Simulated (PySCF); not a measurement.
## SnHMe2(OMe): computed shieldings and shifts

SnHMe2(OMe), C3H10OSn, point group C1.

Geometry:
```
atom   x (Å)   y (Å)   z (Å)
 Sn1   0.049   0.567   0.422
  H2   0.189   0.720   2.135
  C3   1.930   0.061  -0.485
  H4   1.788  -0.088  -1.565
  H5   2.330  -0.864  -0.046
  H6   2.656   0.872  -0.328
  C7  -0.935   2.217  -0.511
  H8  -0.286   3.104  -0.517
  H9  -1.863   2.453   0.026
 H10  -1.182   1.944  -1.547
 O11  -1.213  -0.945   0.072
 C12  -0.926  -2.234   0.506
 H13   0.019  -2.642   0.090
 H14  -1.733  -2.916   0.182
 H15  -0.858  -2.323   1.611
```

GIAO calculations in PySCF 2.14 on the PBE0-D3(BJ)/def2-SVP structure: isolated species, scalar relativity only through the core potential, equivalent atoms averaged; basis pcSseg-1 (def2-TZVP on Sn).

Task: Give the isotropic shieldings (ppm) with KT2, PBE0.

Result: 
| atoms | environment | KT2 | PBE0 |
| --- | --- | --- | --- |
| O11 | oxygen bonded to C, Sn | 305.2 | 331.1 |
| C12 | carbon bonded to O, 3 H | 125.0 | 127.9 |
| C3/C7 | carbon bonded to Sn, 3 H | 188.5 | 191.2 |
| H2 | hydrogen on a Sn bonded to 2 C, O | 25.43 | 25.76 |
| H13/H14/H15 | hydrogen on a carbon bonded to O | 27.25 | 27.53 |
| H4/H5/H6/H8/H9/H10 | hydrogen on a carbon bonded to Sn | 30.83 | 30.96 |
| HOMO–LUMO gap (eV) | – | 5.04 | 7.47 |

Task: And the chemical shifts, against references computed in the same way?

Result: 
```tsv
atoms	nucleus, reference	KT2	PBE0
O11	¹⁷O, H2O	25.5	3.4
C12	¹³C, TMS	58.2	56.5
C3/C7	¹³C, TMS	-5.3	-6.8
H2	¹H, TMS	5.75	5.50
H13/H14/H15	¹H, TMS	3.93	3.73
H4/H5/H6/H8/H9/H10	¹H, TMS	0.35	0.31
```

Task: Which part of the shielding of O11 depends on the functional?

Result: Diamagnetic: KT2 399, PBE0 399 ppm; paramagnetic: KT2 -94, PBE0 -68 ppm. The diamagnetic part, set mainly by inner electrons, hardly moves; the paramagnetic part goes with low-lying magnetically allowed excitations and carries the spread.

Sn is described by an effective core potential, so it has no shielding of its own here; spin–orbit effects on the atoms bonded to it, which can be large, are absent, and the values of these neighbours are rough. Experimental scales use liquid or dissolved standards, which lie at an offset from isolated H2O (liquid H2O: subtract about 36 ppm).

Wall times with 15 atoms in the input: PBE0/pcSseg-1 Sn:def2-TZVP NMR shielding, 28 s; KT2/pcSseg-1 Sn:def2-TZVP NMR shielding, 34 s. They ran on one thread of Arm Neoverse V1. Each time covers all that its run computed. The hosts were shared with other jobs, which can slow a run.
